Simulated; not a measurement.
Reaction (redistribution): `[OH][AlH][SiH2][SeH]` + `[CH3][SnH3]` → `[SeH][SnH3]` + `C[SiH2][AlH][OH]`

Gas-phase electronic energies from the program, PBE0-D4/def2-TZVP geometries. CBS: MP2 limit from def2 TZ/QZ plus the TZ coupled-cluster correction, frozen cores. DFT in def2-TZVPP. def2 core potentials past Kr. For Se, Sn outer-core shells are correlated without core-valence functions, which leaves a few kJ/mol of doubt a bond. Scalar relativity is left out up to krypton. One conformer a species, not always the lowest.

```
             level  ΔE (eV)
         revPBE-D4    -0.23
           r2SCAN0    -0.27
     HF/def2-QZVPP    -0.38
SCS-MP2/def2-QZVPP    -0.23
```

(1) What does CCSD(T)/CBS give? (Best estimate.)

Largest T1 diagnostic among the species: 0.012.

## Answers

(1) The program gave: -0.24 eV. The listed levels differ from it by 0.01, -0.03, -0.14, 0.01 eV.

Leaving LDA and LC-ωPBE aside and taking each functional with its dispersion term where it has one, the values, not all of them listed here, spread over 0.06 eV, from BHLYP-D4 to revPBE-D4. LDA lies +0.05 eV from PBE without D4. The D4 term adds +0.04 eV with B3LYP and +0.02 eV with PBE0; it sums over pairs of atoms, weighted by their polarisabilities, and B3LYP, whose exchange is more repulsive, gets the larger term.

B3LYP here is the variant with VWN-RPA as its local correlation; programs differ in this.

CCSD(T)/CBS has its own doubt, a few kJ/mol and more with outer-core shells, so smaller differences from it don't rank the levels.

Wall times of runs on species here (6 to 11 atoms): revPBE-D4/def2-TZVPP single point (4 runs), 0.7 to 2.2 s each; BHLYP-D4/def2-TZVPP single point (4 runs), 0.9 to 3.4 s each; MP2/def2-QZVPP single point (4 runs), 4.7 to 22 s each; PBE0-D4/def2-TZVP vibrational analysis (4 runs), 30 s to 2.4 min each. They ran on 2 to 4 threads of Arm Neoverse V2 or Intel Xeon Platinum 8488C (where recorded). Some hosts were shared, so the times are rough. The program was a development build.
